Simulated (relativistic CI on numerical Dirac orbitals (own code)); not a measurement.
# Inner-shell lines of Te18+

Method of calculation: Dirac-Coulomb-Breit CI, KLI orbitals optimised for each configuration, model QED (radiative potential, 1s self-energy scaled to tabulated hydrogen-like ionisation energies), valence Slater integrals scaled by 0.9 (own radial code, finite nucleus).

CI space (outside the closed core 1s2 2s2 3s2 3p6 3d10): 2p⁶4s²4p⁴, 2p⁵4s²4p⁴4d, 2p⁵4s²4p⁴5s, 2p⁵4s²4p⁴5d, 2p⁶4s4p⁵, 2p⁵4s4p⁵4d, 2p⁵4s4p⁵5d. Levels of other configurations are missing.

The table holds the strongest lines. The upper levels have an inner-shell vacancy. Auger decay, open to those above the ionisation limit, is not computed, and radiative decays to configurations outside the model are missing too. Absolute energies can be off by a few tenths of a per cent, so close lines can change order. LS names give the leading component, which can be well under half, for lower levels too. Brackets number the levels in order of energy.

| E (eV) | Upper | Lower | A (s⁻¹) | gA (s⁻¹) |
| --- | --- | --- | --- | --- |
| 4390.8 | 2p⁵4s²4p⁴4d ³P°2 [27] | 2p⁶4s²4p⁴ ³P2 [1] | 1.85e+13 | 9.27e+13 |
| 4393.0 | 2p⁵4s4p⁵4d ⁵F3 [133] | 2p⁶4s4p⁵ ³P°2 [6] | 1.26e+13 | 8.79e+13 |
| 4394.0 | 2p⁵4s4p⁵4d ³D3 [137] | 2p⁶4s4p⁵ ³P°2 [6] | 2.21e+13 | 1.55e+14 |
| 4394.7 | 2p⁵4s²4p⁴4d ³D°3 [37] | 2p⁶4s²4p⁴ ³P2 [1] | 5.37e+13 | 3.76e+14 |
| 4395.0 | 2p⁵4s²4p⁴4d ³D°1 [49] | 2p⁶4s²4p⁴ ³P0 [2] | 2.44e+13 | 7.32e+13 |
| 4395.0 | 2p⁵4s²4p⁴4d ³D°2 [74] | 2p⁶4s²4p⁴ ³P1 [3] | 4.81e+13 | 2.41e+14 |
| 4395.6 | 2p⁵4s²4p⁴4d ¹F°3 [85] | 2p⁶4s²4p⁴ ¹D2 [4] | 5.96e+13 | 4.17e+14 |
| 4396.0 | 2p⁵4s4p⁵4d ³P2 [140] | 2p⁶4s4p⁵ ³P°2 [6] | 1.52e+13 | 7.60e+13 |
| 4397.0 | 2p⁵4s²4p⁴4d ¹P°1 [107] | 2p⁶4s²4p⁴ ¹S0 [5] | 5.85e+13 | 1.75e+14 |
| 4397.0 | 2p⁵4s²4p⁴4d ⁵P°3 [44] | 2p⁶4s²4p⁴ ³P2 [1] | 1.48e+13 | 1.04e+14 |
| 4397.5 | 2p⁵4s4p⁵4d ³D3 [145] | 2p⁶4s4p⁵ ³P°2 [6] | 1.32e+13 | 9.24e+13 |
| 4397.8 | 2p⁵4s²4p⁴4d ³D°1 [83] | 2p⁶4s²4p⁴ ³P1 [3] | 3.52e+13 | 1.06e+14 |
| 4397.8 | 2p⁵4s²4p⁴4d ⁵D°1 [47] | 2p⁶4s²4p⁴ ³P2 [1] | 2.37e+13 | 7.12e+13 |
| 4397.8 | 2p⁵4s4p⁵4d ³D3 [146] | 2p⁶4s4p⁵ ³P°2 [6] | 1.32e+13 | 9.22e+13 |
| 4398.0 | 2p⁵4s²4p⁴4d ¹D°2 [88] | 2p⁶4s²4p⁴ ¹D2 [4] | 5.36e+13 | 2.68e+14 |
| 4398.3 | 2p⁵4s²4p⁴4d ³F°2 [48] | 2p⁶4s²4p⁴ ³P2 [1] | 1.43e+13 | 7.16e+13 |
| 4399.8 | 2p⁵4s4p⁵4d ³P2 [152] | 2p⁶4s4p⁵ ³P°2 [6] | 3.55e+13 | 1.77e+14 |
| 4588.3 | 2p⁵4s²4p⁴5d ³D°3 [243] | 2p⁶4s²4p⁴ ³P2 [1] | 1.94e+13 | 1.36e+14 |
| 4588.7 | 2p⁵4s²4p⁴5d ³P°2 [244] | 2p⁶4s²4p⁴ ³P2 [1] | 2.36e+13 | 1.18e+14 |
| 4588.9 | 2p⁵4s²4p⁴5d ³P°1 [245] | 2p⁶4s²4p⁴ ³P2 [1] | 2.74e+13 | 8.22e+13 |
| 4591.3 | 2p⁵4s4p⁵5d ³D3 [354] | 2p⁶4s4p⁵ ³P°2 [6] | 1.52e+13 | 1.06e+14 |
| 4591.5 | 2p⁵4s²4p⁴5d ¹F°3 [311] | 2p⁶4s²4p⁴ ¹D2 [4] | 1.75e+13 | 1.22e+14 |
| 4591.6 | 2p⁵4s4p⁵5d ³P2 [355] | 2p⁶4s4p⁵ ³P°2 [6] | 1.69e+13 | 8.43e+13 |
| 4591.7 | 2p⁵4s²4p⁴5d ¹P°1 [323] | 2p⁶4s²4p⁴ ¹S0 [5] | 3.11e+13 | 9.33e+13 |
| 4659.5 | 2p⁵4s4p⁵4d ⁵P1 [467] | 2p⁶4s4p⁵ ³P°2 [6] | 3.42e+13 | 1.03e+14 |
| 4660.4 | 2p⁵4s²4p⁴4d ³P°2 [382] | 2p⁶4s²4p⁴ ³P2 [1] | 3.59e+13 | 1.79e+14 |
| 4661.2 | 2p⁵4s²4p⁴4d ³D°1 [384] | 2p⁶4s²4p⁴ ³P2 [1] | 3.15e+13 | 9.46e+13 |
| 4661.2 | 2p⁵4s4p⁵4d ⁵P2 [471] | 2p⁶4s4p⁵ ³P°2 [6] | 1.80e+13 | 8.98e+13 |
| 4662.3 | 2p⁵4s4p⁵4d ³D3 [473] | 2p⁶4s4p⁵ ³P°2 [6] | 2.57e+13 | 1.80e+14 |
| 4663.0 | 2p⁵4s²4p⁴4d ³D°2 [443] | 2p⁶4s²4p⁴ ¹D2 [4] | 1.74e+13 | 8.69e+13 |
| 4663.5 | 2p⁵4s²4p⁴4d ¹F°3 [444] | 2p⁶4s²4p⁴ ¹D2 [4] | 4.25e+13 | 2.97e+14 |
| 4664.0 | 2p⁵4s²4p⁴4d ³D°3 [389] | 2p⁶4s²4p⁴ ³P2 [1] | 3.40e+13 | 2.38e+14 |
| 4664.9 | 2p⁵4s4p⁵4d ³D2 [476] | 2p⁶4s4p⁵ ³P°2 [6] | 1.53e+13 | 7.67e+13 |
| 4671.4 | 2p⁵4s4p⁵4d ³D3 [487] | 2p⁶4s4p⁵ ³P°2 [6] | 9.73e+12 | 6.81e+13 |
| 4674.9 | 2p⁵4s²4p⁴4d ³D°1 [463] | 2p⁶4s²4p⁴ ¹S0 [5] | 2.46e+13 | 7.39e+13 |

Cost: the run behind this needed 1.3 s (wall time) on one thread (processor not recorded).
